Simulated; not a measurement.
Q: These are the eigenvalues of the occupied orbitals of an atom or ion with whole-number occupations (eV). Calculated with a radial shooting solver on a logarithmic mesh with Libxc functionals: Dirac Kohn-Sham, PBE, spin-unpolarised, spherical densities, point nucleus.

| orbital | eigenvalue |
|---|---|
| 1s1/2 | -103724.1 |
| 2s1/2 | -24692.36 |
| 2p1/2 | -24180.25 |
| 2p3/2 | -21457.67 |

Which element is it, and in what charge state? The configuration may be excited. Open shells, if any, fill j = l - 1/2 first.

A: Z = 85, astatine, charge +76: At76+ in [He] 2s2 2p5. The list shows which subshells hold electrons but not how many an open one holds; the 1s level, -3811.8 hartree, gives Z - s = 87.3 by -(Z - s)^2/2, which with screening and relativity narrows Z to a few neighbours, and the depths of the outer levels then fix element, charge and occupations together.

The calculation behind this needed 0.06 s of wall time on one thread (processor not recorded).
